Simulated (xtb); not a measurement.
1-bromo-1-fluorocyclopropane (C3H4BrF), SMILES C1(F)(CC1)Br. All values are semi-empirical tight-binding results from xtb (GFN2-xTB unless named), good for trends rather than for accurate numbers. Coordinates come from a GFN2-xTB optimisation.

The point group as xtb finds it comes out as Cs. The orbital gap comes out as 4.96 eV, the zero-point energy is 39.0 kcal/mol and the G − E(el) at 298.15 K (modified RRHO) is 20.4 kcal/mol. The static polarisability (D4 model) comes out as 54.5 bohr³ and the solvation energy, GFN2-xTB/ALPB(water) is -2.0 kcal/mol. The solvation energy, GFN2-xTB/ALPB(acetonitrile) is -4.5 kcal/mol.
